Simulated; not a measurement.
The numbers below are computed, except where a source is named.
U0.5+, configuration [Rn] 5f(up 1.5, down 1.5) 6d(up 0.5, down 0.5) 7s(up 1, down 0.5) (fractional occupations, a model configuration).

Level of theory: scalar-relativistic Kohn-Sham, PBE, spin-polarised, spherical densities, point nucleus (a radial shooting solver on a logarithmic mesh with Libxc functionals).

Energy parts (eV):
part                       energy
total                  -761346.40
kinetic                 896654.23
electron-nucleus      -1928207.60
Hartree                 283044.50
exchange-correlation    -12837.52

Orbitals (lengths in bohr, moments of r in powers of bohr):
orbital	occ.	eigenvalue (eV)	<r^2>
1s up	1	-116113.8	0.0002612
1s down	1	-116113.8	0.0002612
2s up	1	-21712.46	0.003904
2s down	1	-21712.46	0.003904
2p up	3	-18025.46	0.003497
2p down	3	-18025.46	0.003497
3s up	1	-5484.149	0.02501
3s down	1	-5484.148	0.02501
3p up	3	-4461.233	0.02686
3p down	3	-4461.232	0.02686
3d up	5	-3577.210	0.02236
3d down	5	-3577.208	0.02236
4s up	1	-1399.755	0.1156
4s down	1	-1399.752	0.1156
4p up	3	-1065.813	0.1350
4p down	3	-1065.810	0.1350
4d up	5	-730.7786	0.1474
4d down	5	-730.7750	0.1474
4f up	7	-375.6627	0.1472
4f down	7	-375.6594	0.1472
5s up	1	-313.1745	0.4969
5s down	1	-313.1706	0.4969
5p up	3	-210.1023	0.6332
5p down	3	-210.0975	0.6332
5d up	5	-101.8665	0.8858
5d down	5	-101.8575	0.8857
6s up	1	-50.7660	2.418
6s down	1	-50.7448	2.416
6p up	3	-26.1646	3.731
6p down	3	-26.1120	3.713
7s up	1	-6.8291	17.03
7s down	0.5	-6.5254	17.17
5f up	1.5	-6.2433	2.812
5f down	1.5	-6.2000	2.769
6d up	0.5	-5.0959	11.39
6d down	0.5	-4.8723	11.27

The highest occupied level is 6d down at -4.872 eV. Summed over all electrons, <r^2> = 91.17 bohr^2, which gives a Langevin (diamagnetic) susceptibility term of -72.2 x 10^-6 cm^3/mol. Spin moment in Bohr magnetons: 0.5. The density falls to 0.001 e/bohr^3 at r = 5.09 bohr.

Timing: the run behind this took 0.37 s of wall time on one thread (processor not recorded).
